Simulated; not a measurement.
Task: Coulomb parameter of the 4d shell of the silver ion Ag3+ in the model configuration [Kr] 4d7 5p1, as a second difference U = [E(n + 0.5) + E(n - 0.5) - 2 E(n)] / (0.5)^2 with all orbitals relaxed. "Bare": the charge of the atom changes with n. "Screened": the 5p shell takes up the change at fixed total charge, which measures U(4d,4d) + U(5p,5p) - 2 U(4d,5p). Method: scalar-relativistic Kohn-Sham, PBE, spin-unpolarised, spherical densities, finite nucleus; Fermi nuclear charge, rms radius 4.5454 fm; computed with a radial shooting solver on a logarithmic mesh with Libxc functionals. Estimate both.

Result: U(bare) = 15.775 eV, U(screened by 5p) = 3.518 eV, against the Slater integral F0(4d,4d) = 20.312 eV with frozen orbitals.

Cost: 5 timed runs behind this took 0.11 s of wall time each, on one thread (processor not recorded).
